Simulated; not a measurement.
The hafnium ion Hf3+, 69 electrons, occupied as [Xe] 4f14 5d1.

Method: Dirac Kohn-Sham, PBEsol, spin-unpolarised, spherical densities, point nucleus; open shells fill j = l - 1/2 first; computed with a radial shooting solver on a logarithmic mesh with Libxc functionals.

Energy parts (eV):
| part | energy |
|---|---|
| total | -410661.05 |
| kinetic | 459431.43 |
| electron-nucleus | -1021092.57 |
| Hartree | 159282.88 |
| exchange-correlation | -8282.80 |

Orbitals (lengths in bohr, moments of r in powers of bohr; r(max) is where P^2 peaks):
orbital	occ.	eigenvalue (eV)	r(max)
1s1/2	2	-65203.96	0.01190
2s1/2	2	-11166.75	0.06826
2p1/2	2	-10666.48	0.05092
2p3/2	4	-9475.209	0.05755
3s1/2	2	-2564.947	0.1924
3p1/2	2	-2343.230	0.1804
3p3/2	4	-2087.965	0.1941
3d3/2	4	-1712.692	0.1524
3d5/2	6	-1657.005	0.1562
4s1/2	2	-538.1244	0.4378
4p1/2	2	-447.3418	0.4383
4p3/2	4	-388.8518	0.4674
4d3/2	4	-239.6830	0.4660
4d5/2	6	-228.9739	0.4753
4f5/2	6	-44.9574	0.4517
4f7/2	8	-43.2081	0.4570
5s1/2	2	-94.0175	1.016
5p1/2	2	-68.1354	1.097
5p3/2	4	-60.1549	1.183
5d3/2	1	-27.4257	1.551
5d5/2	0	-26.7221	1.591

The highest occupied level is 5d3/2 at -27.426 eV. Summed over all electrons, <r^2> = 33.53 bohr^2, which gives a Langevin (diamagnetic) susceptibility term of -26.6 x 10^-6 cm^3/mol. For comparison, the ionisation energy in NIST's Atomic Spectra Database is 33.37 eV (semi-empirical). In exact Kohn-Sham theory the highest level is minus the ionisation energy, but local and semilocal functionals leave it too shallow, through self-interaction and a potential that decays too fast; potentials with the right tail come closer.

Beside tabulated values, note that spin-unpolarised runs miss the spin-polarisation part of the exchange energy of open shells.

Time and hardware: the run behind this took 0.17 s of wall time on one thread (processor not recorded).
